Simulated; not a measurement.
Vertical singlet–triplet gap (eV) of eight silicon and germanium compounds: PBE beside CAM-B3LYP, computed with an electronic-structure code for isolated molecules in the bases named; differences from unrounded values. The eight are the first of their class met in an unordered collection, after screening for sound electronic states; none was chosen by its value. Functionals give these values as differences of separate SCF runs (ΔSCF), EOM-CCSD as a root; each molecule has one DFT geometry for both levels.

| molecule | basis | CAM-B3LYP |
|---|---|---|
| Ge(H)2(F)(Et) (C2H7FGe), SMILES [F][GeH2][CH2]C | def2-SVPD | 7.19 |
| GeH2ClBr, SMILES [Cl][GeH2][Br] | def2-SVPD | 5.82 |
| C₂H₉ClSi₃, SMILES Cl[Si@H]1[SiH2]C[Si@H]1C | def2-SVPD | 4.47 |
| FGeH7Si2, SMILES F[SiH2][SiH2][GeH3] | def2-SVPD | 5.56 |
| N,N-dimethyl-1-methylsilylmethanamine (C4H13NSi), SMILES [SiH2](C)CN(C)C | def2-SVPD | 5.72 |
| C₅H₈Si, SMILES C#CC(=C)[SiH2]C | def2-SVPD | 3.39 |
| Si(H)2(Br)(Et) (C₂H₇BrSi), SMILES C([SiH2]Br)C | def2-SVPD | 6.58 |
| C₄H₁₁NSi, SMILES CC/N=C(\C)[SiH3] | def2-SVPD | 3.61 |

Q: Estimate the PBE values and say how PBE differs from CAM-B3LYP over the set. (The exact figures need the calculation; the answer reports its results.)

A: 
```
molecule                                                                   PBE  difference
------------------------------------------------------------------------  ----  ----------
Ge(H)2(F)(Et) (C2H7FGe), SMILES [F][GeH2][CH2]C                           6.48       -0.71
GeH2ClBr, SMILES [Cl][GeH2][Br]                                           5.19       -0.64
C₂H₉ClSi₃, SMILES Cl[Si@H]1[SiH2]C[Si@H]1C                                3.93       -0.55
FGeH7Si2, SMILES F[SiH2][SiH2][GeH3]                                      4.94       -0.62
N,N-dimethyl-1-methylsilylmethanamine (C4H13NSi), SMILES [SiH2](C)CN(C)C  5.16       -0.57
C₅H₈Si, SMILES C#CC(=C)[SiH2]C                                            3.32       -0.07
Si(H)2(Br)(Et) (C₂H₇BrSi), SMILES C([SiH2]Br)C                            5.87       -0.70
C₄H₁₁NSi, SMILES CC/N=C(\C)[SiH3]                                         3.50       -0.12
```
PBE lies below CAM-B3LYP in 8 and above it in 0 of the eight; the mean signed difference is -0.50 and the largest -0.71 eV.
